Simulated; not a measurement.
Reaction (ligand exchange at the Si–N bond): `N[Si@H](O)N[Si@@H](N)F` + CH₃SH → `CS[SiH](N)O` + `N[SiH](N)F`

Computed with an electronic-structure code on PBE0-D4/def2-TZVP structures; ΔE is electronic, products minus reactants. CCSD(T)/CBS adds triple-zeta CCSD(T) − MP2 to the extrapolated MP2 energy (def2 sets, frozen cores). This one scheme is used for every species. DFT in def2-TZVPP. Each species was taken in one conformer, which may not be the lowest.

`N[Si@H](O)N[Si@@H](N)F`:

Cartesian coordinates in Å:
```
N 1.661 1.149 -1.802
Si 0.446 1.218 -0.607
O 0.943 1.240 0.950
N -0.533 -0.212 -0.778
Si -1.352 -1.119 0.398
N -0.337 -1.241 1.787
F -2.667 -0.421 0.982
H 2.036 2.007 -2.172
H 2.354 0.417 -1.805
H -0.287 2.471 -0.906
H 0.592 0.521 1.501
H -0.753 -0.446 -1.736
H -1.808 -2.389 -0.212
H -0.790 -1.388 2.677
H 0.495 -1.808 1.722
```

CH₃SH:

Cartesian coordinates in Å:
```
C -0.335 0.307 0.188
S 0.459 -0.650 -1.123
H -0.722 -0.338 0.976
H -1.172 0.825 -0.279
H 0.343 1.050 0.607
H 1.427 -1.193 -0.369
```

`CS[SiH](N)O`:

Cartesian coordinates in Å:
```
C -2.087 -0.335 -0.778
S -1.256 0.718 0.448
Si 0.703 -0.088 0.421
N 1.781 0.968 1.212
O 1.043 -0.304 -1.175
H -2.147 -1.366 -0.431
H -3.096 0.057 -0.896
H -1.565 -0.293 -1.731
H 0.812 -1.383 1.143
H 2.120 0.750 2.134
H 1.790 1.957 1.028
H 1.903 -0.679 -1.376
```

`N[SiH](N)F`:

Cartesian coordinates in Å:
```
N -0.772 0.923 -0.793
Si -0.218 -0.504 -0.055
N 1.169 -0.122 0.839
F -1.486 -1.015 0.784
H -1.730 1.018 -1.084
H -0.151 1.510 -1.323
H 0.147 -1.658 -0.910
H 1.841 -0.828 1.090
H 1.201 0.675 1.453
```

```tsv
level	ΔE (kJ/mol)	difference from CCSD(T)/CBS
r2SCAN-D4	18.6	-1.4
PBE0-D4	17.1	-2.9
B2PLYP	20.4	0.4
HF/def2-TZVPP	19.7	-0.3
CCSD/def2-TZVPP	25.6	5.6
CCSD(T)/def2-TZVPP	25.9	5.9
HF/def2-QZVPP	19.9	-0.1
SCS-MP2/def2-QZVPP	19.8	-0.2
HF/CBS(def2)	19.9	-0.1
MP2/CBS(def2)	15.9	-4.1
CCSD(T)/CBS	20.0	0
```

Largest T1 diagnostic among the species: 0.011.

The D4 term adds +4.2 kJ/mol with B3LYP and +2.6 kJ/mol with PBE0; it sums over pairs of atoms, weighted by their polarisabilities, and B3LYP, whose exchange is more repulsive, gets the larger term.

B3LYP here is the variant with VWN-RPA as its local correlation; programs differ in this.

CCSD(T)/CBS has its own doubt, a few kJ/mol and more with outer-core shells, so smaller differences from it don't rank the levels.

Wall times of runs on species here (6 to 15 atoms): PBE0-D4/def2-TZVPP single point (4 runs), 0.35 to 3.9 s each on 2 to 4 threads, plus one NVIDIA H100 GPU for one of the runs; CCSD(T)/def2-QZVPP single point, 14 s on 4 threads; PBE0-D4/def2-TZVP relaxation (4 runs), 2.7 to 75 s each on 2 to 4 threads, plus one NVIDIA H100 GPU for one of the runs; PBE0-D4/def2-TZVP vibrational analysis (2 runs), 7.5 s to 1.8 min each on 2 to 4 threads. They ran on various AMD EPYC, Arm Neoverse and Intel Xeon processors (where recorded). Some hosts and some GPUs were shared with other jobs. The program was a development build.
